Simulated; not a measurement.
CH7AlOSSi at its PBE0-D4/def2-TZVP geometry, where that method's forces vanish. The species carries charge 0 and has multiplicity 1. The bonds changed during the relaxation, so this is another structure than the one it started from.

| atom | x (Å) | y (Å) | z (Å) |
| --- | --- | --- | --- |
| O1 | -0.409 | 0.617 | 1.085 |
| C2 | 0.819 | -0.194 | 1.061 |
| Si3 | 0.412 | -1.413 | -0.385 |
| Al4 | -1.384 | 0.240 | -0.617 |
| S5 | -0.976 | 1.973 | -1.945 |
| H6 | -0.278 | 1.490 | 1.472 |
| H7 | 1.665 | 0.456 | 0.828 |
| H8 | 0.954 | -0.628 | 2.052 |
| H9 | 0.218 | -2.780 | 0.175 |
| H10 | 1.593 | -1.465 | -1.292 |
| H11 | -2.912 | 0.073 | -0.235 |
| H12 | 0.298 | 1.633 | -2.200 |

**Question.** For each bond, give half the difference of the two atoms' forces along it (eV/Å; positive pushes the atoms apart) under PBE-D4, r2SCAN-D4, B3LYP-D4, ωB97M-V in def2-TZVPP. (An estimate is asked.)

**Answer.** The program gave:
```tsv
bond	length (Å)	PBE-D4	r2SCAN-D4	B3LYP-D4	ωB97M-V
O1–C2	1.472	0.27	0.39	0.38	0.30
O1–Al4	1.997	-0.06	-0.09	0.01	0.01
O1–H6	0.963	0.33	-0.03	-0.07	-0.13
C2–Si3	1.935	0.01	0.01	0.12	0.04
C2–H7	1.092	0.08	-0.07	-0.13	-0.10
C2–H8	1.090	0.09	-0.06	-0.15	-0.12
Si3–Al4	2.452	-0.02	0.04	0.11	0.06
Si3–H9	1.490	0.07	-0.04	-0.09	-0.10
Si3–H10	1.490	0.07	-0.03	-0.09	-0.10
Al4–S5	2.220	0.10	0.04	0.11	0.05
Al4–H11	1.584	0.03	-0.03	-0.16	-0.15
S5–H12	1.343	0.25	0.01	-0.02	-0.08
```

B3LYP here is the variant with VWN-RPA as its local correlation; programs differ in this.

Wall-clock times of runs on this molecule (12 atoms): PBE-D4/def2-TZVPP single point, 3.8 s; PBE0-D4/def2-TZVPP single point, 4.8 s; B3LYP-D4/def2-TZVPP single point, 7.5 s; r2SCAN-D4/def2-TZVPP single point, 7.5 s; wB97M-V/def2-TZVPP single point, 18 s; PBE0-D4/def2-TZVP relaxation, 56 s. They ran on 4 threads of Arm Neoverse V1. The hosts were shared, so the times are rough. The program was a development build.
